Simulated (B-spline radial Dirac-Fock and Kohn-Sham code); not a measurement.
Energy-loss ionisation edge M3 of Cm

System: the Cm atom, configuration 1s2 2s2 2p6 3s2 3p6 3d10 4s2 4p6 4d10 4f14 5s2 5p6 5d10 5f7 6s2 6p6 6d1 7s2. These are calculated numbers from a radial atomic solver; the model is the first Born approximation with generalised oscillator strengths from a Dirac-Hartree-Slater potential (longitudinal and transverse terms; continuum final states only, so no white lines or fine structure). The edge is taken at 4838.0 eV (tabulated value).

Input of the calculation (task.json; shells as n, l, electrons):

```json
{"items": [{
  "Z": 96,
  "q": 0,
  "cfg": [[1, 0, 2], [2, 0, 2], [2, 1, 6], [3, 0, 2], [3, 1, 6], [3, 2, 10], [4, 0, 2], [4, 1, 6], [4, 2, 10], [4, 3, 14], [5, 0, 2], [5, 1, 6], [5, 2, 10], [5, 3, 7], [6, 0, 2], [6, 1, 6], [6, 2, 1], [7, 0, 2]],
  "A": 247,
  "rrms": 5.8153,
  "do": "eels",
  "beams": [[60, 5], [60, 20], [60, 50], [60, 100], [80, 5], [80, 10], [100, 5], [100, 20], [100, 50], [120, 100], [300, 5], [300, 10], [300, 20], [300, 100]],
  "edges": {"M3": 4838.0}
}]}
```

Command: `python xray2_run.py task.json out`

Partial cross sections σ(β, Δ) in barn, integrated over a window Δ above the edge and up to the collection semi-angle β, for parallel illumination:

```
E₀ (kV)  β (mrad)  Δ = 25 eV  Δ = 50 eV  Δ = 100 eV  Δ = 200 eV  Δ = 300 eV
     60         5          ?          ?           ?           ?           ?
     60        20      0.724       1.44        2.83        5.41        7.77
     60        50       3.21       6.44        12.7        24.5        35.3
     60       100       6.95       14.2        28.4        55.2        80.1
     80         5     0.0682      0.135       0.264       0.504       0.723
     80        10      0.265      0.525        1.03        1.96        2.81
    100         5     0.0877      0.173       0.338       0.646       0.926
    100        20       1.16       2.29        4.49        8.60        12.4
    100        50       3.92       7.87        15.5        30.0        43.5
    120       100       6.71       13.8        27.7        54.3        79.1
    300         5      0.331      0.651        1.27        2.42        3.48
    300        10       1.07       2.11        4.12        7.91        11.4
    300        20       2.40       4.76        9.34        18.0        26.1
    300       100       5.77       12.0        24.3        47.9        70.2
```

Problem. Give the row for 60 kV and 5 mrad.

Solution. 0.0493 b for 25 eV, 0.0979 b for 50 eV, 0.192 b for 100 eV, 0.366 b for 200 eV, 0.525 b for 300 eV.
